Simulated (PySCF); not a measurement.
A geometry optimisation, step by step.

Compound: C7H9F2S (charge -1).
Numbering: `[CH:1]#[C:2][C@@H:3]([CH3:4])[C@:5]([CH3:6])([S-:7])[CH:8]([F:9])[F:10]` (hydrogens: H11 on C1; H12 on C3; H13, H14, H15 on C4; H16, H17, H18 on C6; H19 on C8)
Bond orders are those of one Lewis drawing.

Computed by this run: PBE0-D3(BJ)/def2-SVP geometry optimisation, gas phase (PySCF 2.14.0); density fitting, grid level 1; the optimiser is geomeTRIC in internal coordinates, started from a GFN2-xTB structure. 6 of its 7 geometries are shown. The frame can shift and turn from step to step; on so coarse a grid that alone can change the energy by a few meV, and forces under 0.02 eV/Å are noise.

Step 0: E = -23643.8297 eV, largest atomic force 1.143 eV/Å
```
atom  x, y, z in Å  |  force x, y, z in eV/Å
C1      2.108    1.683   -0.223    0.550   0.584   0.112
C2      1.407    0.735   -0.439   -0.514  -0.955  -0.361
C3      0.551   -0.409   -0.667   -0.077  -0.290   0.309
C4      1.206   -1.688   -0.143    0.001   0.259  -0.238
C5     -0.855   -0.203   -0.041   -0.502  -0.015  -0.022
C6     -0.777   -0.011    1.475    0.138   0.165  -0.497
S7     -1.941   -1.599   -0.443   -0.182  -0.265  -0.162
C8     -1.531    1.026   -0.643   -0.100   0.563  -0.128
F9     -1.110    2.225   -0.099    0.104  -0.058   0.178
F10    -1.307    1.181   -1.974    0.090  -0.314  -0.071
H11     2.708    2.526   -0.046    0.543   0.790   0.177
H12     0.394   -0.521   -1.748   -0.144  -0.009  -0.116
H13     0.459   -2.480   -0.180   -0.383  -0.248  -0.045
H14     2.060   -1.963   -0.760    0.397  -0.062  -0.180
H15     1.544   -1.561    0.884    0.163   0.037   0.382
H16    -1.756    0.282    1.853   -0.325   0.025   0.149
H17    -0.505   -0.954    1.941    0.032  -0.363   0.155
H18    -0.046    0.756    1.738    0.256   0.341   0.229
H19    -2.619    0.981   -0.494   -0.046  -0.185   0.129
```

Step 1: E = -23643.9190 eV, largest atomic force 0.227 eV/Å
```
atom  x, y, z in Å  |  force x, y, z in eV/Å
C1      1.899    1.715    0.041    0.163   0.154   0.007
C2      1.162    0.772   -0.159   -0.135  -0.005   0.035
C3      0.280   -0.377   -0.365    0.009  -0.022  -0.096
C4      0.980   -1.656    0.094    0.003  -0.078   0.026
C5     -1.147   -0.228    0.265   -0.047   0.000  -0.043
C6     -1.066   -0.050    1.780   -0.016   0.001   0.059
S7     -2.183   -1.664   -0.185    0.029   0.044   0.061
C8     -1.855    0.991   -0.322    0.113  -0.195   0.028
F9     -1.380    2.188    0.168   -0.021   0.001  -0.085
F10    -1.712    1.063   -1.669   -0.003   0.141   0.037
H11     2.523    2.573    0.213   -0.043  -0.076  -0.018
H12     0.085   -0.467   -1.447    0.004  -0.010   0.036
H13     0.239   -2.468    0.010   -0.003   0.004  -0.005
H14     1.863   -1.872   -0.529   -0.004   0.035   0.006
H15     1.316   -1.573    1.140   -0.008  -0.008  -0.017
H16    -2.067    0.184    2.177    0.016  -0.035  -0.006
H17    -0.759   -1.003    2.235   -0.007   0.025  -0.010
H18    -0.367    0.752    2.078   -0.018  -0.003   0.000
H19    -2.928    0.928   -0.081   -0.031   0.030  -0.013
```

Step 2: E = -23643.9223 eV, largest atomic force 0.072 eV/Å
```
atom  x, y, z in Å  |  force x, y, z in eV/Å
C1      1.907    1.715    0.033    0.018  -0.028  -0.026
C2      1.161    0.776   -0.158   -0.041   0.032   0.038
C3      0.281   -0.376   -0.362    0.016  -0.016  -0.010
C4      0.981   -1.658    0.094    0.005  -0.017  -0.004
C5     -1.147   -0.229    0.267   -0.022   0.007  -0.037
C6     -1.074   -0.052    1.784    0.008   0.030   0.010
S7     -2.180   -1.666   -0.176   -0.011   0.011   0.006
C8     -1.852    0.989   -0.322    0.003   0.000   0.006
F9     -1.383    2.187    0.170    0.022   0.034   0.060
F10    -1.703    1.085   -1.666    0.008  -0.045  -0.028
H11     2.539    2.566    0.194    0.004   0.003   0.002
H12     0.085   -0.467   -1.444   -0.006  -0.002   0.000
H13     0.240   -2.470    0.004   -0.001   0.009  -0.006
H14     1.865   -1.865   -0.529    0.008   0.012   0.005
H15     1.314   -1.580    1.141   -0.007  -0.002   0.001
H16    -2.078    0.170    2.177   -0.003  -0.020  -0.007
H17    -0.761   -1.003    2.238    0.008  -0.001  -0.008
H18    -0.383    0.755    2.088   -0.006   0.009   0.002
H19    -2.928    0.931   -0.089   -0.003  -0.017  -0.003
```

Step 4: E = -23643.9239 eV, largest atomic force 0.033 eV/Å
```
atom  x, y, z in Å  |  force x, y, z in eV/Å
C1      1.926    1.703    0.025    0.000  -0.014  -0.011
C2      1.159    0.778   -0.152    0.004   0.000  -0.002
C3      0.277   -0.372   -0.359   -0.004  -0.006   0.011
C4      0.976   -1.656    0.091    0.001   0.015  -0.012
C5     -1.151   -0.227    0.268    0.019  -0.003   0.027
C6     -1.079   -0.052    1.786   -0.001  -0.006  -0.008
S7     -2.185   -1.662   -0.176   -0.011  -0.002  -0.011
C8     -1.852    0.994   -0.317   -0.011   0.028  -0.005
F9     -1.388    2.188    0.192   -0.004  -0.019  -0.016
F10    -1.691    1.096   -1.660    0.003   0.006   0.010
H11     2.577    2.542    0.175   -0.002   0.009   0.008
H12     0.083   -0.459   -1.441   -0.003   0.002  -0.006
H13     0.239   -2.469   -0.018    0.003  -0.006  -0.001
H14     1.870   -1.850   -0.523    0.003  -0.003   0.003
H15     1.296   -1.590    1.143   -0.005  -0.004   0.003
H16    -2.089    0.143    2.177   -0.004  -0.004   0.005
H17    -0.746   -0.998    2.235    0.009   0.002   0.005
H18    -0.407    0.770    2.093   -0.004   0.001  -0.003
H19    -2.931    0.930   -0.096    0.006   0.003   0.002
```

Step 5: E = -23643.9240 eV, largest atomic force 0.025 eV/Å
```
atom  x, y, z in Å  |  force x, y, z in eV/Å
C1      1.930    1.698    0.024    0.005   0.004  -0.001
C2      1.158    0.776   -0.151    0.014  -0.008  -0.009
C3      0.275   -0.372   -0.359   -0.006  -0.004   0.004
C4      0.974   -1.658    0.087   -0.008   0.011  -0.006
C5     -1.153   -0.226    0.269    0.009  -0.002   0.024
C6     -1.079   -0.053    1.787   -0.008  -0.010  -0.012
S7     -2.190   -1.657   -0.178    0.003   0.001  -0.005
C8     -1.851    0.998   -0.314    0.010   0.018  -0.004
F9     -1.383    2.190    0.198   -0.009  -0.012  -0.011
F10    -1.686    1.102   -1.657   -0.006   0.006   0.006
H11     2.583    2.535    0.173   -0.006   0.001   0.005
H12     0.080   -0.456   -1.441   -0.003  -0.001   0.001
H13     0.239   -2.471   -0.029    0.003  -0.004  -0.001
H14     1.871   -1.847   -0.523   -0.001  -0.002   0.001
H15     1.288   -1.596    1.141   -0.004  -0.004   0.001
H16    -2.091    0.132    2.180    0.001  -0.001   0.002
H17    -0.738   -0.997    2.234    0.006   0.003   0.003
H18    -0.413    0.773    2.094   -0.002   0.000   0.000
H19    -2.929    0.937   -0.095    0.001   0.003   0.004
```

Step 6: E = -23643.9240 eV, largest atomic force 0.020 eV/Å
```
atom  x, y, z in Å  |  force x, y, z in eV/Å
C1      1.937    1.691    0.024    0.000   0.014   0.008
C2      1.161    0.773   -0.150    0.012  -0.013  -0.010
C3      0.273   -0.372   -0.361   -0.003   0.002  -0.003
C4      0.968   -1.661    0.081   -0.001  -0.003   0.001
C5     -1.153   -0.223    0.270   -0.003   0.007   0.002
C6     -1.078   -0.055    1.788   -0.009  -0.007  -0.005
S7     -2.195   -1.650   -0.182    0.001   0.001   0.001
C8     -1.849    1.005   -0.309    0.008  -0.004   0.002
F9     -1.378    2.194    0.206    0.001  -0.002  -0.005
F10    -1.686    1.112   -1.652   -0.001   0.005   0.005
H11     2.590    2.528    0.177   -0.004  -0.004   0.001
H12     0.077   -0.451   -1.443   -0.003  -0.002   0.004
H13     0.233   -2.473   -0.044    0.000   0.002  -0.002
H14     1.869   -1.847   -0.525   -0.001   0.001  -0.002
H15     1.275   -1.607    1.137    0.000  -0.002  -0.002
H16    -2.089    0.119    2.185    0.003   0.001  -0.001
H17    -0.725   -0.997    2.232    0.001   0.002   0.000
H18    -0.418    0.776    2.096    0.001   0.000   0.003
H19    -2.927    0.946   -0.088   -0.004   0.002   0.005
```

Q: Summarise the path.

A: The energy falls by 9.10 kJ/mol from step 0 to step 6; nine tenths of that is first reached at step 1. It never rises by more than 0.2 meV. The largest force goes from 1.143 to 0.020 eV/Å. Among the bonds C1–H11 changes most, from 1.050 to 1.072 Å; the atoms move by 0.089 Å rms after alignment.

Q: Follow the three bonds and two angles with the largest change from start to end.

A: 
```tsv
step	E above end (kJ/mol)	largest force (eV/Å)	C1–H11 (Å)	C2–C3 (Å)	C1≡C2 (Å)	C2–C3–C5 (°)	C5–C3–H12 (°)
0	9.10	1.143	1.050	1.447	1.198	111.5	106.3
1	0.49	0.227	1.074	1.463	1.213	114.7	103.9
2	0.16	0.072	1.072	1.464	1.215	114.7	103.9
3	0.06	0.059	1.072	1.464	1.215	114.7	103.9
4	0.01	0.033	1.072	1.464	1.215	114.8	103.9
5	0.00	0.025	1.072	1.464	1.215	114.8	103.9
6	0.00	0.020	1.072	1.464	1.215	114.8	103.9
```

What follows is the cost of the whole optimisation. Cost: about 6 min of CPU time on one thread; the machine was shared, so the figure is rough.
